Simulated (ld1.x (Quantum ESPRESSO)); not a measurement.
plutonium: ultrasoft pseudisation with LDA (PZ), scalar-relativistic reference atom.

ld1.x (Quantum ESPRESSO) 7.5 was run on this input:

```
&input
   title='Pu', zed=94., rel=1, dft='PZ', iswitch=3,
   config='[Rn] 5f5 6d0 7s0 7p0',
   nld=4, rlderiv=3.25, eminld=-8.0, emaxld=5.0, deld=0.04
 /
 &inputp
   pseudotype=3, tm=.true., lloc=-1, rcloc=2.10,
   nlcc=.false.,
   which_augfun='PSQ', rmatch_augfun=0.90,
   file_pseudopw='Pu.UPF', file_wfcaegen='ae.wfc', file_wfcncgen='nc.wfc', file_beta='beta', file_chi='chi', file_wfcusgen='us.wfc'
 /
8
6S  1  0   2.00   0.00  1.75  2.00  0.0
7S  2  0   0.00   0.00  1.75  2.00  0.0
6P  2  1   6.00   0.00  2.15  2.45  0.0
7P  3  1   0.00   0.00  2.15  2.45  0.0
6D  3  2   0.00   0.00  2.25  3.00  0.0
6D  3  2   0.00  -1.00  2.25  3.00  0.0
5F  4  3   5.00   0.00  1.10  1.30  0.0
5F  4  3   0.00   2.05  1.10  1.30  0.0
 &test
   configts(1)='5f5 6s2 6p6 6d0 7s0 7p0'
 /
```

Command:

```bash
ld1.x < Pu.in > Pu.out
```

Output (shortened: banner, matrices, multipoles, cross overlaps and the repeated all-electron block are left out):

```
Program LD1 v.7.5
     --------------------------- All-electron run ----------------------------

     Pu
     scalar relativistic calculation

     atomic number is 94.00
     dft =PZ   lsd =0 sic =0 latt =0  beta=0.20 tr2=1.0E-14
     Exchange-correlation= PZ
                           (   1   1   0   0   0   0   0)
     mesh =1293 r(mesh) = 100.15362 a.u. xmin = -7.00 dx = 0.01250
     1 Ry =  13.60569312 eV, c = 137.03599908

     n l     nl                  e(Ry)          e(Ha)          e(eV)
     1 0     1S 1( 2.00)     -8992.4024     -4496.2012   -122347.8678
     2 0     2S 1( 2.00)     -1696.8990      -848.4495    -23087.4865
     2 1     2P 1( 6.00)     -1398.5221      -699.2611    -19027.8630
     3 0     3S 1( 2.00)      -432.8338      -216.4169     -5889.0034
     3 1     3P 1( 6.00)      -350.5142      -175.2571     -4768.9888
     4 0     4S 1( 2.00)      -113.0549       -56.5274     -1538.1899
     4 1     4P 1( 6.00)       -86.2040       -43.1020     -1172.8651
     3 2     3D 1(10.00)      -281.6884      -140.8442     -3832.5664
     5 0     5S 1( 2.00)       -26.8589       -13.4294      -365.4338
     5 1     5P 1( 6.00)       -18.4351        -9.2176      -250.8229
     4 2     4D 1(10.00)       -60.0940       -30.0470      -817.6199
     6 0     6S 1( 2.00)        -5.5644        -2.7822       -75.7075
     5 2     5D 1(10.00)        -9.8253        -4.9126      -133.6800
     4 3     4F 1(14.00)       -32.6958       -16.3479      -444.8495
     6 1     6P 1( 6.00)        -3.5253        -1.7626       -47.9636
     5 3     5F 1( 5.00)        -2.1011        -1.0505       -28.5869
     6 2     6D 1( 0.00)        -1.6892        -0.8446       -22.9822
     7 0     7S 1( 0.00)        -1.6686        -0.8343       -22.7026
     7 1     7P 1( 0.00)        -1.1899        -0.5949       -16.1894

     final scf error:  3.3E-15 reached in  26 iterations

     Etot =  -59109.940121 Ry,  -29554.970060 Ha, -804231.705799 eV

     Ekin =   70266.977248 Ry,   35133.488624 Ha,  956030.929122 eV
     Encl = -150185.133754 Ry,  -75092.566877 Ha,-2043372.841499 eV
     Eh   =   21759.317992 Ry,   10879.658996 Ha,  296050.603172 eV
     Exc  =    -951.101607 Ry,    -475.550804 Ha,  -12940.396594 eV

     normalization and overlap integrals

     s(1S/1S) =  1.000000  <r> =   0.0132  <r2> =    0.0002  r(max) =   0.0078
     s(2S/2S) =  1.000000  <r> =   0.0554  <r2> =    0.0037  r(max) =   0.0465
     s(2P/2P) =  1.000000  <r> =   0.0520  <r2> =    0.0033  r(max) =   0.0400
     s(3S/3S) =  1.000000  <r> =   0.1431  <r2> =    0.0235  r(max) =   0.1329
     s(3P/3P) =  1.000000  <r> =   0.1480  <r2> =    0.0254  r(max) =   0.1362
     s(4S/4S) =  1.000000  <r> =   0.3093  <r2> =    0.1079  r(max) =   0.2957
     s(4P/4P) =  1.000000  <r> =   0.3343  <r2> =    0.1268  r(max) =   0.3148
     s(3D/3D) =  1.000000  <r> =   0.1347  <r2> =    0.0212  r(max) =   0.1115
     s(5S/5S) =  1.000000  <r> =   0.6384  <r2> =    0.4554  r(max) =   0.6106
     s(5P/5P) =  1.000000  <r> =   0.7202  <r2> =    0.5821  r(max) =   0.6748
     s(4D/4D) =  1.000000  <r> =   0.3464  <r2> =    0.1380  r(max) =   0.3188
     s(6S/6S) =  1.000000  <r> =   1.3969  <r2> =    2.1770  r(max) =   1.2766
     s(5D/5D) =  1.000000  <r> =   0.8415  <r2> =    0.8040  r(max) =   0.7647
     s(4F/4F) =  1.000000  <r> =   0.3405  <r2> =    0.1354  r(max) =   0.2744
     s(6P/6P) =  1.000000  <r> =   1.7119  <r2> =    3.2827  r(max) =   1.5399
     s(5F/5F) =  1.000000  <r> =   1.2916  <r2> =    2.0189  r(max) =   0.9819
     s(6D/6D) =  1.000000  <r> =   2.4520  <r2> =    6.7928  r(max) =   2.1312
     s(7S/7S) =  1.000000  <r> =   3.1353  <r2> =   10.8997  r(max) =   2.9131
     s(7P/7P) =  1.000000  <r> =   3.8855  <r2> =   16.7919  r(max) =   3.6028

     ------------------------ End of All-electron run ------------------------

     --------------------- Generating US pseudopotential ---------------------

      Generating local potential from pseudized AE potential:
      Matching radius rcloc =   2.1000

      Local pseudo, rcloc= 2.079 Estimated cut-off energy=     5.41 Ry
      Wfc-us  6S rcutus= 1.977  Estimated cut-off energy=    13.81 Ry
      Wfc-us  7S rcutus= 1.977  Estimated cut-off energy=    26.81 Ry
      Wfc-us  6P rcutus= 2.476  Estimated cut-off energy=    13.88 Ry
      Wfc-us  7P rcutus= 2.476  Estimated cut-off energy=    25.41 Ry
      Wfc-us  6D rcutus= 3.024  Estimated cut-off energy=    12.86 Ry
      Wfc-us  6D rcutus= 3.024  Estimated cut-off energy=    17.43 Ry
      Wfc-us  5F rcutus= 1.293  Estimated cut-off energy=    93.25 Ry
      Wfc-us  5F rcutus= 1.293  Estimated cut-off energy=   121.57 Ry

     Q pseudized with Bessel functions
     Expected ecutrho=     673.0968 due to l1=  3   l2=  3

     ------------------- End of pseudopotential generation -------------------

     Computing logarithmic derivative in   3.23968
     Computing logarithmic derivative in   3.23968
     Computing the partial wave expansion
     R is outside the sphere for l=    0 j= 0.00
     R is outside the sphere for l=    0 j= 0.00
     R is outside the sphere for l=    1 j= 0.00
     R is outside the sphere for l=    1 j= 0.00
     R is outside the sphere for l=    2 j= 0.00
     R is outside the sphere for l=    2 j= 0.00
     R is outside the sphere for l=    3 j= 0.00
     R is outside the sphere for l=    3 j= 0.00

     ---------------------- Testing the pseudopotential ----------------------

     Pu
     scalar relativistic calculation

     atomic number is 94.00   valence charge is 16.00
     dft =PZ   lsd =0 sic =0 latt =0  beta=0.20 tr2=1.0E-14
     mesh =1293 r(mesh) = 100.15362 xmin = -7.00 dx = 0.01250

     n l     nl             e AE (Ry)        e PS (Ry)    De AE-PS (Ry)
     4 3     5F   1( 5.00)       -2.10110       -2.10110        0.00000
     1 0     6S   1( 2.00)       -5.56440       -5.56440       -0.00000
     2 1     6P   1( 6.00)       -3.52526       -3.52526        0.00000
     3 2     6D   1( 0.00)       -1.68916       -1.68916        0.00000
     2 0     7S   1( 0.00)       -1.66861       -1.66861       -0.00001
     3 1     7P   1( 0.00)       -1.18990       -1.18990       -0.00000

     eps = 5.3E-17  iter =  4

     Etot =  -59109.940121 Ry,  -29554.970060 Ha, -804231.705799 eV
     Etotps =  -139.553070 Ry,     -69.776535 Ha,   -1898.716241 eV

     Ekin =      75.405874 Ry,      37.702937 Ha,    1025.949176 eV
     Encl =    -283.986454 Ry,    -141.993227 Ha,   -3863.832550 eV
     Ehrt =     101.132065 Ry,      50.566033 Ha,    1375.971844 eV
     Ecxc =     -14.067322 Ry,      -7.033661 Ha,    -191.395667 eV
     Epseu=     -18.037232 Ry,      -9.018616 Ha,    -245.409043 eV

     ---------------------- End of pseudopotential test ----------------------
```

Generation and configuration tests took about 3.2 s on one core of a shared server CPU.

Transferability test of the new file with ld1.x, input:

```
&input
   title='Pu', zed=94., rel=1, dft='PZ', iswitch=2,
   config='[Rn] 5f5 6d0 7s0 7p0'
 /
 &test
   file_pseudo='Pu.UPF', nconf=10,
   configts(1)='5f5 6s2 6p6 6d0 7s0 7p0',
   configts(2)='5f6 6s2 6p6 6d0 7s2 7p0',
   configts(3)='5f6 6s2 6p6 6d0 7s1 7p0',
   configts(4)='5f6 6s2 6p6 6d0 7s0 7p0',
   configts(5)='5f4 6s2 6p6 6d0 7s0 7p0',
   configts(6)='5f7 6s2 6p6 6d0 7s0 7p0',
   configts(7)='5f5 6s2 6p6 6d1 7s1 7p0',
   configts(8)='5f5 6s2 6p6 6d0 7s2 7p0',
   configts(9)='5f5 6s2 6p6 6d0 7s0 7p0', lsdts(9)=1,
   configts(10)='5f6 6s2 6p6 6d0 7s2 7p0', lsdts(10)=1
 /
```

```bash
ld1.x < Pu.test.in > Pu.test.out
```

Pseudopotential blocks of its output, shortened (energy terms left out):

```
     ---------------------- Testing the pseudopotential ----------------------

     n l     nl             e AE (Ry)        e PS (Ry)    De AE-PS (Ry)
     4 3     5F   1( 5.00)       -2.10110       -2.10110        0.00000
     1 0     6S   1( 2.00)       -5.56440       -5.56440       -0.00000
     2 1     6P   1( 6.00)       -3.52526       -3.52526        0.00000
     3 2     6D   1( 0.00)       -1.68916       -1.68916        0.00000
     2 0     7S   1( 0.00)       -1.66861       -1.66861       -0.00001
     3 1     7P   1( 0.00)       -1.18990       -1.18990       -0.00000

     eps = 5.2E-17  iter =  4

     Etot =  -59109.940120 Ry,  -29554.970060 Ha, -804231.705797 eV
     Etotps =  -139.553070 Ry,     -69.776535 Ha,   -1898.716241 eV

     ---------------------- End of pseudopotential test ----------------------

          ---------------------- Testing the pseudopotential ----------------------

     n l     nl             e AE (Ry)        e PS (Ry)    De AE-PS (Ry)
     4 3     5F   1( 6.00)       -0.15615       -0.15745        0.00129
     1 0     6S   1( 2.00)       -3.61991       -3.61792       -0.00199
     2 1     6P   1( 6.00)       -1.65640       -1.65487       -0.00153
     3 2     6D   1( 0.00)       -0.10948       -0.10908       -0.00040
     2 0     7S   1( 2.00)       -0.29713       -0.29714        0.00001
     3 1     7P   1( 0.00)       -0.07552       -0.07536       -0.00016

     eps = 5.5E-15  iter = 17

     Etot =  -59112.913986 Ry,  -29556.456993 Ha, -804272.167294 eV
     Etotps =  -142.526096 Ry,     -71.263048 Ha,   -1939.166321 eV
     dEtot_ae =      -2.973865 Ry
     dEtot_ps =      -2.973026 Ry,   Delta E=      -0.000839 Ry

     ---------------------- End of pseudopotential test ----------------------

          ---------------------- Testing the pseudopotential ----------------------

     n l     nl             e AE (Ry)        e PS (Ry)    De AE-PS (Ry)
     4 3     5F   1( 6.00)       -0.61279       -0.61449        0.00170
     1 0     6S   1( 2.00)       -4.08143       -4.07867       -0.00276
     2 1     6P   1( 6.00)       -2.11786       -2.11631       -0.00155
     3 2     6D   1( 0.00)       -0.51966       -0.51902       -0.00064
     2 0     7S   1( 1.00)       -0.67808       -0.67800       -0.00008
     3 1     7P   1( 0.00)       -0.38256       -0.38233       -0.00023

     eps = 3.1E-15  iter = 12

     Etot =  -59112.430657 Ry,  -29556.215329 Ha, -804265.591274 eV
     Etotps =  -142.042338 Ry,     -71.021169 Ha,   -1932.584466 eV
     dEtot_ae =      -2.490537 Ry
     dEtot_ps =      -2.489269 Ry,   Delta E=      -0.001268 Ry

     ---------------------- End of pseudopotential test ----------------------

          ---------------------- Testing the pseudopotential ----------------------

     n l     nl             e AE (Ry)        e PS (Ry)    De AE-PS (Ry)
     4 3     5F   1( 6.00)       -1.13549       -1.13761        0.00212
     1 0     6S   1( 2.00)       -4.61118       -4.60681       -0.00436
     2 1     6P   1( 6.00)       -2.64427       -2.64242       -0.00185
     3 2     6D   1( 0.00)       -0.98139       -0.98008       -0.00132
     2 0     7S   1( 0.00)       -1.08289       -1.08233       -0.00056
     3 1     7P   1( 0.00)       -0.70719       -0.70670       -0.00049

     eps = 2.6E-15  iter = 10

     Etot =  -59111.549926 Ry,  -29555.774963 Ha, -804253.608311 eV
     Etotps =  -141.161260 Ry,     -70.580630 Ha,   -1920.596785 eV
     dEtot_ae =      -1.609805 Ry
     dEtot_ps =      -1.608190 Ry,   Delta E=      -0.001615 Ry

     ---------------------- End of pseudopotential test ----------------------

          ---------------------- Testing the pseudopotential ----------------------

     n l     nl             e AE (Ry)        e PS (Ry)    De AE-PS (Ry)
     4 3     5F   1( 4.00)       -3.18639       -3.17907       -0.00732  !
     1 0     6S   1( 2.00)       -6.61410       -6.61703        0.00294
     2 1     6P   1( 6.00)       -4.48976       -4.49128        0.00152
     3 2     6D   1( 0.00)       -2.48354       -2.48454        0.00100
     2 0     7S   1( 0.00)       -2.31990       -2.32150        0.00160
     3 1     7P   1( 0.00)       -1.74408       -1.74430        0.00022

     eps = 9.1E-15  iter = 10

     Etot =  -59107.301710 Ry,  -29553.650855 Ha, -804195.808390 eV
     Etotps =  -136.921162 Ry,     -68.460581 Ha,   -1862.907312 eV
     dEtot_ae =       2.638411 Ry
     dEtot_ps =       2.631908 Ry,   Delta E=       0.006503 Ry

     ---------------------- End of pseudopotential test ----------------------

          ---------------------- Testing the pseudopotential ----------------------

     n l     nl             e AE (Ry)        e PS (Ry)    De AE-PS (Ry)
     4 3     5F   1( 7.00)       -0.34956       -0.35069        0.00114
     1 0     6S   1( 2.00)       -3.81597       -3.80713       -0.00883  !
     2 1     6P   1( 6.00)       -1.89744       -1.89338       -0.00406
     3 2     6D   1( 0.00)       -0.40104       -0.39874       -0.00230
     2 0     7S   1( 0.00)       -0.58839       -0.58731       -0.00108
     3 1     7P   1( 0.00)       -0.32265       -0.32176       -0.00089

     eps = 1.4E-15  iter = 12

     Etot =  -59112.274439 Ry,  -29556.137219 Ha, -804263.465817 eV
     Etotps =  -141.885505 Ry,     -70.942752 Ha,   -1930.450638 eV
     dEtot_ae =      -2.334318 Ry
     dEtot_ps =      -2.332435 Ry,   Delta E=      -0.001883 Ry

     ---------------------- End of pseudopotential test ----------------------

          ---------------------- Testing the pseudopotential ----------------------

     n l     nl             e AE (Ry)        e PS (Ry)    De AE-PS (Ry)
     4 3     5F   1( 5.00)       -0.85291       -0.85176       -0.00115
     1 0     6S   1( 2.00)       -4.30534       -4.30652        0.00118
     2 1     6P   1( 6.00)       -2.28975       -2.28975        0.00000
     3 2     6D   1( 1.00)       -0.59812       -0.59873        0.00062
     2 0     7S   1( 1.00)       -0.72671       -0.72695        0.00024
     3 1     7P   1( 0.00)       -0.40903       -0.40891       -0.00012

     eps = 5.9E-15  iter = 14

     Etot =  -59112.255587 Ry,  -29556.127793 Ha, -804263.209322 eV
     Etotps =  -141.870164 Ry,     -70.935082 Ha,   -1930.241914 eV
     dEtot_ae =      -2.315466 Ry
     dEtot_ps =      -2.317094 Ry,   Delta E=       0.001628 Ry

     ---------------------- End of pseudopotential test ----------------------

          ---------------------- Testing the pseudopotential ----------------------

     n l     nl             e AE (Ry)        e PS (Ry)    De AE-PS (Ry)
     4 3     5F   1( 5.00)       -0.95006       -0.94933       -0.00073
     1 0     6S   1( 2.00)       -4.40640       -4.40801        0.00161
     2 1     6P   1( 6.00)       -2.38319       -2.38314       -0.00005
     3 2     6D   1( 0.00)       -0.66052       -0.66082        0.00030
     2 0     7S   1( 2.00)       -0.77046       -0.77076        0.00030
     3 1     7P   1( 0.00)       -0.43677       -0.43669       -0.00008

     eps = 1.9E-15  iter = 11

     Etot =  -59112.374925 Ry,  -29556.187462 Ha, -804264.833000 eV
     Etotps =  -141.989506 Ry,     -70.994753 Ha,   -1931.865640 eV
     dEtot_ae =      -2.434804 Ry
     dEtot_ps =      -2.436436 Ry,   Delta E=       0.001631 Ry

     ---------------------- End of pseudopotential test ----------------------
```

The test run then stopped with an error in chargeps: “negative rho”.
